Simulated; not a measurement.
Reactions of CH8AlBSi (`[BH2][AlH][CH2][SiH3]`).

Computed with an electronic-structure code on PBE0-D4/def2-TZVP structures; ΔE is electronic, products minus reactants. CCSD(T)/CBS is the MP2 limit (def2-TZVPP, def2-QZVPP) plus CCSD(T) − MP2 in def2-TZVPP, frozen cores. This one scheme is used for every species. Elements past krypton have def2 core potentials. For Ge, Te outer-core shells are correlated without core-valence functions, which leaves a few kJ/mol of doubt a bond. Scalar relativity is left out up to krypton. Each species was taken in one conformer, which may not be the lowest.

Q: Order these by ΔE at CCSD(T)/CBS, lowest first. (Best estimate.)
A. `[BH2][AlH][CH2][SiH3]` + `FC([SiH3])[TeH]` → `[SiH3][CH2][AlH][TeH]` + `BC(F)[SiH3]`
B. `[BH2][AlH][CH2][SiH3]` + `FC1N[SiH2]1` → `BN1[SiH2]C1F` + `[AlH2][CH2][SiH3]`
C. `[BH2][AlH][CH2][SiH3]` + `O[SiH3]` → `[BH2][AlH][O][SiH3]` + `C[SiH3]`
D. `[BH2][AlH][CH2][SiH3]` + `[CH3][GeH]([OH])[Cl]` → `[SiH3][CH2][AlH][Cl]` + `[BH2][GeH]([CH3])[OH]`
E. `[BH2][AlH][CH2][SiH3]` + `O=[C](O)[GeH3]` → `BO[C](=O)[GeH3]` + `[AlH2][CH2][SiH3]`
F. `[BH2][AlH][CH2][SiH3]` + `CN([SiH3])CF` → `[BH2][AlH][N](C)[SiH3]` + `FCC[SiH3]`
G. `[BH2][AlH][CH2][SiH3]` + `C[SiH2]O[SiH2]Cl` → `[BH2][AlH][O][SiH2]C` + `[SiH3]C[SiH2]Cl`
H. `[BH2][AlH][CH2][SiH3]` + H₂O → `[BH2][AlH][OH]` + `C[SiH3]`

A: A (-50.1 kcal/mol), B (-38.9 kcal/mol), C (-36.5 kcal/mol), E (-33.0 kcal/mol), H (-30.4 kcal/mol), D (-23.9 kcal/mol), F (-18.2 kcal/mol), G (-9.3 kcal/mol).

Largest T1 diagnostic: 0.015, for `BO[C](=O)[GeH3]`.

Wall-clock times of runs on species here (3 to 12 atoms): CCSD(T)/def2-QZVPP single point, 1.4 s on 2 threads; PBE0-D4/def2-TZVP vibrational analysis (17 runs), 0.8 s to 5.6 min each on 2 to 4 threads. They ran on various AMD EPYC, Arm Neoverse and Intel Xeon processors (where recorded). Some hosts were shared, so the times are rough. The program was a development build.
